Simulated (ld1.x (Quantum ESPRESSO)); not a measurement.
**Pseudopotential generation for antimony: RRKJ, LDA (PZ), fully relativistic.**

Sb (Z = 51), norm-conserving RRKJ (Kleinman–Bylander form), made with ld1.x (Quantum ESPRESSO) 7.5 (LDA (PZ), fully relativistic). Core [Kr] 4d10, reference 5s1.75 5p3.25. Waves: 5p (bound): rc 2.10 bohr; 5d channel at 0.05 Ry: rc 1.95 bohr; 5s (bound): rc 1.40 bohr. Local part: the s channel. Core correction: none. rho0 = 0.005.

Open shells are filled in proportion to 2j + 1 (rel_dist='average').

All-electron outer shells of the reference configuration (LDA (PZ), scalar-relativistic, ld1.x):

```
shell  level (eV)  outermost node (bohr)  outermost maximum (bohr)
   4p     -101.97                   0.39                      0.76
   4d      -33.91                   0.38                      0.84
   5s      -13.30                   0.95                      1.88
   5p       -5.15                   1.04                      2.32
```

(1) Does the generator finish with these settings?

Results:

(1) No. ld1.x (Quantum ESPRESSO) 7.5 stopped with "compute_phi: phi has nodes before r_c": the RRKJ expansion in Bessel functions gave a pseudo-wave with a node inside its radius. Before that it printed "This function has    1 nodes for 0 < r <    2.103".

The run behind this lasted 0.13 s of wall time on one thread (processor not recorded).
